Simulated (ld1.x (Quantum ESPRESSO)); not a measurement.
## LDA (PZ) TM dataset for curium, fully relativistic all-electron reference.

Input for ld1.x (Quantum ESPRESSO) 7.5:

```
&input
   title='Cm', zed=96., rel=2, dft='PZ', iswitch=3,
   config='[Rn] 5f7 6d1 7s1.5 7p0', rel_dist='average',
   nld=7, rlderiv=4.35, eminld=-6.0, emaxld=5.0, deld=0.02
 /
 &inputp
   pseudotype=2, tm=.true., lloc=0,
   nlcc=.false.,
   file_pseudopw='Cm.UPF', file_wfcaegen='ae.wfc', file_wfcncgen='nc.wfc', file_beta='beta', file_chi='chi'
 /
4
6P  2  1   6.00   0.00  2.60  2.60  0.0
6D  3  2   1.00   0.00  4.00  4.00  0.0
5F  4  3   7.00   0.00  0.90  0.90  0.0
6S  1  0   2.00   0.00  2.30  2.30  0.0
 &test
   configts(1)='5f7 6s2 6p6 6d1 7s1.5 7p0'
 /
```

Command:

```bash
ld1.x < Cm.in > Cm.out
```

The program printed (shortened: banner, matrices, multipoles, cross overlaps and the repeated all-electron block are left out):

```
[... start of the log left out ...]

      Wfc   6D  rcut= 3.997  Using Troullier-Martins method

      Wfc   5F  rcut= 0.892  Using Troullier-Martins method

      Wfc   5F  rcut= 0.892  Using Troullier-Martins method

     ------------------- End of pseudopotential generation -------------------

     Computing logarithmic derivative in   4.33587

       Warning: n=4, l=3 expected 0 nodes, found 1
       Setting wfc to zero for this iteration
       (This warning will only be printed once per wavefunction)

       Warning: n=2, l=1 expected 0 nodes, found 1
       Setting wfc to zero for this iteration
       (This warning will only be printed once per wavefunction)

       Warning: n=3, l=2 expected 0 nodes, found 1
       Setting wfc to zero for this iteration
       (This warning will only be printed once per wavefunction)

       Warning: n=1, l=0 expected 0 nodes, found 1
       Setting wfc to zero for this iteration
       (This warning will only be printed once per wavefunction)

     [... 2 repeated lines left out ...]
       (This warning will only be printed once per wavefunction)

 %%%%%%%%%%%%%%%%%%%%%%%%%%%%%%%%%%%%%%%%%%%%%%%%%%%%%%%%%%%%%%%%%%%%%%%%%%%%%%
     Error in routine run_pseudo (1):
     Errors in PS-KS equation
 %%%%%%%%%%%%%%%%%%%%%%%%%%%%%%%%%%%%%%%%%%%%%%%%%%%%%%%%%%%%%%%%%%%%%%%%%%%%%%

     stopping ...
```

The run stopped because the pseudo-atom solver did not find the valence states with the expected number of nodes, which is the usual sign of a ghost state.

The run took about 1.3 s on one core of a shared server CPU.
